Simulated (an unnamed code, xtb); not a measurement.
One start relaxed at several levels (xtb for GFN2-xTB, else the unnamed code in def2-TZVP; the unnamed code runs unrestricted): C7H7 (intended: SMILES [CH]1C=CC=CC=C1), force-field geometry of the drawing.

```xyz
14

C      1.2497     0.8643    -0.6322
C      1.4875    -0.5875    -0.3773
C      0.7476    -1.3046     0.4729
C     -0.4319    -0.7888     1.2013
C     -1.2987     0.1277     0.7408
C     -1.2342     0.7907    -0.5798
C     -0.1026     1.0939    -1.2220
H      1.3701     1.4491     0.3052
H      2.3375    -1.0542    -0.8579
H      1.0577    -2.3199     0.6860
H     -0.6702    -1.2743     2.1396
H     -2.1815     0.3236     1.3368
H     -2.1714     1.0943    -1.0292
H     -0.1594     1.5858    -2.1844
```
Charge 0, spin multiplicity 2.

Bonds are judged by distance (1.2 times the sum of covalent radii, 1.32 for bridging hydrogen, 1.5 where pieces are held stiffly; atoms across a flat four-ring of two O, N, S or halogen bridges, and doubly bridged s-block atoms, are not joined).

The multiplicity alone is fixed; the levels may sit in different spatial states.

| level | first stationary point | lowering from it (kcal/mol) | final structure | point group | C–C bonds (Å) | C–H bonds (Å) | lowest mode (cm⁻¹) | rough cost (core-s, shared machine) |
|---|---|---|---|---|---|---|---|---|
| GFN2-xTB | not proven a minimum (small imaginary modes left: 12i cm⁻¹) | 0.0 | same bonds | C2v | 1.350 to 1.440 | 1.081 to 1.085 | 12i | - |
| PBE0-D3(BJ) | minimum | 0.0 | same bonds | C2v | ? | ? | 32 | 2000 |

Question: Estimate the withheld PBE0-D3(BJ) entries.

Answer: 
- PBE0-D3(BJ), C–C bonds (Å): 1.352 to 1.440
- PBE0-D3(BJ), C–H bonds (Å): 1.084 to 1.087

GFN2-xTB: This xTB method has no spin polarisation; the multiplicity only sets the occupations.
PBE0-D3(BJ): At the end point <S²> = 0.78.
